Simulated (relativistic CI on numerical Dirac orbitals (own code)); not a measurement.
Electric-dipole lines of Ds90+

Method of calculation: Dirac-Coulomb-Breit CI, orbitals from a KLI potential per configuration, model QED, unscaled Slater integrals (own radial code, finite nucleus).

CI space (outside the closed core [Ne]): 3s2 3p6 3d2, 3s2 3p5 3d3, 3s 3p6 3d3, 3s2 3p6 3d 4s, 3s2 3p6 3d 4p, 3s2 3p6 3d 4d, 3s2 3p5 3d2 4s, 3s2 3p6 3d 4f, 3s2 3p6 4s2, 3s2 3p5 3d2 4p, 3s2 3p6 4s 4p, 3s2 3p5 3d2 4d, 3s2 3p5 3d2 4f, 3s2 3p6 3d 5s, 3s 3p6 3d2 4s, 3s2 3p6 3d 5p, 3s2 3p6 4p 4d, 3s2 3p6 3d 5d, 3s2 3p6 3d 5f, 3s2 3p6 3d 5g, 3s 3p6 3d2 4p, 3p6 3d4, 3p5 3d5, 3p5 3d4 4s, 3s2 3p6 4s 4d, 3s2 3p5 4s2 4d, 3s2 3p6 4p2, 3s2 3p5 4s 4p2, 3p6 3d3 4s, 3p5 3d3 4s2, 3s2 3p6 4d2, 3s2 3p5 4s 4d2. Double excitations out of closed p, d and f shells are left out; levels of such configurations are missing from the list, as are those of other unlisted configurations, and high levels can miss mixing partners. These lack a partner that the ground configuration has and come out too high: 3s2 3p5 3d2 4p, 3s2 3p5 3d2 4d, 3s2 3p5 3d2 4f.

| λ vac (nm) | Lower | Upper | A (s⁻¹) | log gf | S velocity/length |
| --- | --- | --- | --- | --- | --- |
| 0.17745 | 3s2 3p6 3d2 3P_0 [2] | 3s2 3p5 3d2 4d 3D°_1 [370] | 1.07e+15 | 0.18 | 0.97 |
| 0.17745 | 3s2 3p6 3d2 3F_2 [1] | 3s2 3p5 3d2 4d 3D°_1 [358] | 8.71e+14 | 0.09 | 0.97 |
| 0.17747 | 3s2 3p6 3d2 3F_2 [1] | 3s2 3p5 3d2 4d 3F°_2 [356] | 1.04e+15 | 0.39 | 0.97 |
| 0.17747 | 3s2 3p6 3d2 3F_2 [1] | 3s2 3p5 3d2 4d 3G°_3 [355] | 5.73e+14 | 0.28 | 0.97 |
| 0.17754 | 3s2 3p6 3d2 3F_2 [1] | 3s2 3p5 3d2 4d 3G°_3 [353] | 4.08e+14 | 0.13 | 0.97 |
| 0.18446 | 3s2 3p6 3d2 3F_2 [1] | 3s2 3p6 3d 4f 3G°_3 [318] | 1.81e+15 | 0.81 | 0.99 |
| 0.18485 | 3s2 3p6 3d2 3F_2 [1] | 3s2 3p6 3d 4f 3F°_2 [317] | 7.90e+14 | 0.31 | 0.99 |
| 0.18534 | 3s2 3p6 3d2 3P_0 [2] | 3s2 3p6 3d 4f 3D°_1 [319] | 1.12e+15 | 0.24 | 0.99 |
| 0.19640 | 3s2 3p6 3d2 3F_3 [4] | 3s2 3p6 3d 4f 3G°_4 [328] | 7.89e+14 | 0.61 | 0.99 |
| 0.19674 | 3s2 3p6 3d2 3P_2 [8] | 3s2 3p6 3d 4f 3F°_3 [331] | 8.81e+14 | 0.55 | 0.99 |
| 0.19675 | 3s2 3p6 3d2 1G_4 [9] | 3s2 3p6 3d 4f 3H°_5 [332] | 9.97e+14 | 0.80 | 1.00 |
| 0.19682 | 3s2 3p6 3d2 3P_1 [10] | 3s2 3p6 3d 4f 3P°_2 [333] | 8.94e+14 | 0.41 | 0.99 |
| 0.22886 | 3s2 3p6 3d2 3F_2 [1] | 3s2 3p5 3d2 4s 3G°_3 [169] | 2.55e+14 | 0.15 | 0.98 |
| 0.22894 | 3s2 3p6 3d2 3F_2 [1] | 3s2 3p5 3d2 4s 3F°_2 [168] | 2.30e+14 | -0.04 | 0.98 |
| 0.22905 | 3s2 3p6 3d2 3F_3 [4] | 3s2 3p5 3d2 4s 3G°_4 [190] | 2.03e+14 | 0.16 | 0.98 |
| 0.22942 | 3s2 3p6 3d2 1G_4 [9] | 3s2 3p5 3d2 4s 1H°_5 [197] | 1.90e+14 | 0.22 | 0.98 |
| 0.39193 | 3s2 3p6 3d2 3F_2 [1] | 3s2 3p5 3d3 3D°_1 [83] | 1.81e+14 | 0.10 | 0.95 |
| 0.39385 | 3s2 3p6 3d2 3F_3 [4] | 3s2 3p5 3d3 3F°_3 [93] | 7.17e+13 | 0.07 | 0.95 |
| 0.39411 | 3s2 3p6 3d2 1G_4 [9] | 3s2 3p5 3d3 1F°_3 [97] | 1.39e+14 | 0.36 | 0.98 |
| 0.39524 | 3s2 3p6 3d2 3F_3 [4] | 3s2 3p5 3d3 3D°_2 [92] | 1.34e+14 | 0.20 | 0.97 |
| 0.39576 | 3s2 3p6 3d2 1G_4 [9] | 3s2 3p5 3d3 1G°_4 [94] | 1.62e+14 | 0.54 | 0.94 |
| 0.39695 | 3s2 3p6 3d2 3F_4 [21] | 3s2 3p5 3d3 3G°_5 [122] | 1.26e+14 | 0.52 | 0.93 |
| 0.40027 | 3s2 3p6 3d2 3F_2 [1] | 3s2 3p5 3d3 3F°_2 [82] | 1.02e+14 | 0.09 | 0.95 |
| 0.40746 | 3s2 3p5 3d3 3H°_6 [14] | 3s 3p6 3d3 3G_5 [102] | 1.40e+14 | 0.58 | 0.97 |
| 0.40861 | 3s2 3p5 3d3 3F°_3 [6] | 3s 3p6 3d3 3D_2 [85] | 1.62e+14 | 0.31 | 0.96 |
| 0.40867 | 3s2 3p5 3d3 3G°_5 [15] | 3s 3p6 3d3 3G_4 [101] | 1.08e+14 | 0.39 | 0.96 |
| 0.40915 | 3s2 3p5 3d3 5G°_4 [12] | 3s 3p6 3d3 5F_3 [98] | 1.23e+14 | 0.33 | 0.96 |
| 1.2188 | 3s2 3p6 3d2 3F_2 [1] | 3s2 3p5 3d3 3F°_2 [33] | 7.61e+12 | -0.07 | 0.86 |
| 1.2223 | 3s2 3p6 3d2 1G_4 [9] | 3s2 3p5 3d3 1G°_4 [65] | 9.60e+12 | 0.29 | 0.82 |
| 1.2243 | 3s2 3p6 3d2 3F_2 [1] | 3s2 3p5 3d3 3G°_3 [31] | 8.13e+12 | 0.11 | 0.83 |

Terms are leading LS components. Brackets give the number of a level in order of energy, since labels repeat. The list gives strong lines, with weight on those to low levels, among the lowest 400 of 2546 levels, so that lines to higher ones, which can be the strongest, are missing. Levels whose partners in the same complex of configurations lie outside the list can be far off, and so can their lines. Rates are taken at the computed energies, electric ones in the length gauge. A velocity-to-length ratio far from 1 marks an uncertain rate.

At this charge energies of transitions that change n are usually good to better than 1 %, and those within a shell (Δn = 0) to a few per cent.

LS names give the leading component of a level, which can be under half, so a name can repeat, a term be missing and a line seem to break the LS rules.

Cost: the run behind this took 3 s of wall time on one thread of Intel Xeon 6975P-C (Granite Rapids). The host was shared, so the time is rough.
